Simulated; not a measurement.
Relaxations of different proposals for one formula. [CH3]+. Multiplicity 1 throughout.

Method: frozen-core CCSD(T)/def2-TZVP, restricted.

```csv
,start,first stationary point,final structure,point group,ΔE (kcal/mol)
A,T-shaped,minimum,"same bonds, trigonal planar",D3h,0.0
B,trigonal planar,minimum,"same bonds, trigonal planar",D3h,0.0
C,"pyramidal, angles summing to 284°",minimum,"same bonds, trigonal planar",D3h,0.0
```

ΔE is the electronic energy of the final structure above the lowest one found. Bonds are judged by distance (1.2 times the sum of covalent radii, 1.32 for bridging hydrogen, 1.5 where pieces are held stiffly; atoms across a flat four-ring of two O, N, S or halogen bridges, and doubly bridged s-block atoms, are not joined). These are local relaxations, not a global search.
